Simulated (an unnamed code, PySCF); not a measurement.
Al(Me)2(OH)(OH2) (C2H9AlO2), SMILES O.[CH3][Al]([CH3])[OH] (of its parts, which are bonded in the computed structure), neutral, multiplicity 1. Atoms are numbered in the order given.

```xyz
14

Al     0.1912    -0.0285    -0.0305
C      1.2182     1.6153    -0.3664
H      1.9488     1.4654    -1.1815
H      1.8019     1.9422     0.5131
H      0.5776     2.4607    -0.6755
C      1.0300    -1.6516     0.6885
H      1.6964    -1.4248     1.5393
H      1.6531    -2.1594    -0.0699
H      0.2870    -2.3883     1.0402
O     -1.2609    -0.2348    -1.0324
H     -1.4627    -0.9943    -1.5850
O     -1.2070     0.6226     1.2936
H     -1.8749     0.4226     0.5887
H     -1.2148     1.5821     1.4291
```
Charge 0, spin multiplicity 1.

The structure is a stationary point at B3LYP-D3(BJ)/def2-SVP. The structure was generated by enumeration; whether it is a known compound was not checked. Other conformers were not sampled.

Two levels are set side by side: PBE-D3(BJ)/def2-SVP (unnamed code) and B3LYP-D3(BJ)/def2-SVP (unnamed code). Each level has its own optimised geometry; the coordinates shown are those of the second. Frequencies come from the Hessian of PySCF at each geometry. Differences are taken from unrounded values.

```json
[
 {"quantity": "mean bond length (Å)", "B3LYP-D3(BJ)": "1.330", "PBE-D3(BJ)": "1.340", "PBE-D3(BJ) minus B3LYP-D3(BJ)": "0.010"},
 {"quantity": "bond Al1–C2 (Å)", "B3LYP-D3(BJ)": "1.967", "PBE-D3(BJ)": "1.971", "PBE-D3(BJ) minus B3LYP-D3(BJ)": "0.004"},
 {"quantity": "bond Al1–C6 (Å)", "B3LYP-D3(BJ)": "1.963", "PBE-D3(BJ)": "1.969", "PBE-D3(BJ) minus B3LYP-D3(BJ)": "0.006"},
 {"quantity": "bond Al1–O10 (Å)", "B3LYP-D3(BJ)": "1.776", "PBE-D3(BJ)": "1.803", "PBE-D3(BJ) minus B3LYP-D3(BJ)": "0.027"},
 {"quantity": "bond Al1–O12 (Å)", "B3LYP-D3(BJ)": "2.033", "PBE-D3(BJ)": "2.045", "PBE-D3(BJ) minus B3LYP-D3(BJ)": "0.012"},
 {"quantity": "bond C2–H3 (Å)", "B3LYP-D3(BJ)": "1.105", "PBE-D3(BJ)": "1.112", "PBE-D3(BJ) minus B3LYP-D3(BJ)": "0.007"},
 {"quantity": "bond C2–H4 (Å)", "B3LYP-D3(BJ)": "1.105", "PBE-D3(BJ)": "1.112", "PBE-D3(BJ) minus B3LYP-D3(BJ)": "0.007"},
 {"quantity": "bond C2–H5 (Å)", "B3LYP-D3(BJ)": "1.105", "PBE-D3(BJ)": "1.111", "PBE-D3(BJ) minus B3LYP-D3(BJ)": "0.007"},
 {"quantity": "bond C6–H7 (Å)", "B3LYP-D3(BJ)": "1.104", "PBE-D3(BJ)": "1.111", "PBE-D3(BJ) minus B3LYP-D3(BJ)": "0.007"},
 {"quantity": "bond C6–H8 (Å)", "B3LYP-D3(BJ)": "1.105", "PBE-D3(BJ)": "1.112", "PBE-D3(BJ) minus B3LYP-D3(BJ)": "0.007"},
 {"quantity": "bond C6–H9 (Å)", "B3LYP-D3(BJ)": "1.104", "PBE-D3(BJ)": "1.111", "PBE-D3(BJ) minus B3LYP-D3(BJ)": "0.007"},
 {"quantity": "bond O10–H11 (Å)", "B3LYP-D3(BJ)": "0.961", "PBE-D3(BJ)": "0.970", "PBE-D3(BJ) minus B3LYP-D3(BJ)": "0.009"},
 {"quantity": "bond O12–H13 (Å)", "B3LYP-D3(BJ)": "0.991", "PBE-D3(BJ)": "1.017", "PBE-D3(BJ) minus B3LYP-D3(BJ)": "0.025"},
 {"quantity": "bond O12–H14 (Å)", "B3LYP-D3(BJ)": "0.969", "PBE-D3(BJ)": "0.977", "PBE-D3(BJ) minus B3LYP-D3(BJ)": "0.008"},
 {"quantity": "highest harmonic wavenumber (cm⁻¹)", "B3LYP-D3(BJ)": "3925", "PBE-D3(BJ)": "3808", "PBE-D3(BJ) minus B3LYP-D3(BJ)": "-117"},
 {"quantity": "mean harmonic wavenumber (cm⁻¹)", "B3LYP-D3(BJ)": "1336", "PBE-D3(BJ)": "1305", "PBE-D3(BJ) minus B3LYP-D3(BJ)": "-32"},
 {"quantity": "zero-point energy (kcal/mol)", "B3LYP-D3(BJ)": "68.77", "PBE-D3(BJ)": "67.14", "PBE-D3(BJ) minus B3LYP-D3(BJ)": "-1.63"}
]
```

GGA bonds tend to be longer and softer than those of functionals with exact exchange. Differences between two approximate levels are no errors against the true value.
